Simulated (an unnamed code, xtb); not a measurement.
C2H4BClF2: 4 structures ranked

4 gas-phase structures of C2H4BClF2, found in a search over its isomers (lower ones may exist). Each was relaxed with GFN2-xTB; where two conformers were screened, the lower at r2SCAN-D4/def2-SVP is listed:

A. `C[C@H](F)B(F)Cl`, a singlet
B. `FCCB(F)Cl`, a singlet
C. `C[C@H](Cl)B(F)F`, a singlet
D. `FB(F)CCCl`, a singlet

**Question.** Estimate their order in r2SCAN-D4/def2-SVP energy at these geometries, lowest first.

**Answer.** Calculated order at r2SCAN-D4/def2-SVP: D (0.0), C (5.0), B (75.8), A (88.6) kJ/mol.

Energies above the lowest of each column, in kJ/mol; the last columns are at PBE0-D3(BJ)/def2-SVP geometries and were run for some of them only (a dash: not run or not comparable):

| structure | GFN2-xTB | HF/STO-3G | r2SCAN-D4/def2-SVP | PBE0-D3(BJ)/def2-SVP | CCSD(T)/def2-SVP + ΔMP2/def2-TZVPP |
| --- | --- | --- | --- | --- | --- |
| D | 0.0 | 0.0 | 0.0 | 0.0 | 0.0 |
| C | 4.2 | 2.5 | 5.0 | 6.4 | 7.4 |
| B | 48.1 | 74.8 | 75.8 | 71.7 | – |
| A | 65.9 | 83.4 | 88.6 | – | – |

Every level run on D puts it lowest or level with the lowest. Flexible structures stand in one conformer each, not always the lowest. Frequencies (PBE0-D3(BJ)/def2-SVP) were run for C, D alone. ΔMP2 is the change of the MP2 energy from the smaller to the larger basis.

Over these structures GFN2-xTB departs from r2SCAN-D4/def2-SVP by 12.4 kJ/mol on average once a common shift is removed. The r2SCAN-D4/def2-SVP energy: about 0.96 s on a shared host (unnamed code).

Hardware for the timed runs behind this: 2 threads of Intel Xeon 6975P-C (Granite Rapids). The machines were shared with other jobs. The unnamed code was a development build.
